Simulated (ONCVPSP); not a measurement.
**Building the ONCV potential for mercury (LDA (Perdew-Zunger), scalar-relativistic).**

* Element: Hg (Z = 80)
* Generator: ONCVPSP 4.0.1
* Type: optimised norm-conserving Vanderbilt (ONCV)
* Functional: LDA (Perdew-Zunger)
* Relativity: scalar-relativistic
* Frozen core: [Kr] 4d10 4f14
* Valence charge: 20
* Reference configuration: 5s2 5p6 5d10 6s1.75 6p0.25
* Partial waves: 5s+6s: rc 1.20 bohr, ncon 4, nbas 9, qcut 9.6 1/bohr, 2 projectors; 5p+6p: rc 1.45 bohr, ncon 3, nbas 8, qcut 11.2 1/bohr, 3 projectors, debl 1.9 Ha; 5d: rc 1.95 bohr, ncon 4, nbas 9, qcut 8.8 1/bohr, 2 projectors, debl 2.5 Ha
* Local potential: polynomial inside 0.85 bohr (lpopt 5, dvloc0 0 Ha)
* Core correction: none

All-electron outer shells of the reference configuration (LDA (Perdew-Zunger), scalar-relativistic, ld1.x):

| shell | level (eV) | outermost node (bohr) | outermost maximum (bohr) |
| --- | --- | --- | --- |
| 4d | -349.29 | 0.20 | 0.40 |
| 5s | -119.16 | 0.47 | 0.82 |
| 4f | -96.93 | – | 0.37 |
| 5p | -67.36 | 0.51 | 0.92 |
| 5d | -10.64 | 0.55 | 1.17 |
| 6s | -7.57 | 1.08 | 2.18 |
| 6p | -1.53 | 1.27 | 3.22 |

(1) Does the generator finish with these settings?

Results:

(1) No. ONCVPSP 4.0.1 stopped with "ERROR pspot: first pseudo wave function has node, program will stop": the optimised pseudo-wave of the first projector has a node, so the radial equation cannot be inverted for a potential. It happened in the s channel.

Run time: the ONCVPSP run behind this lasted 0.17 s of wall time on one thread (processor not recorded).
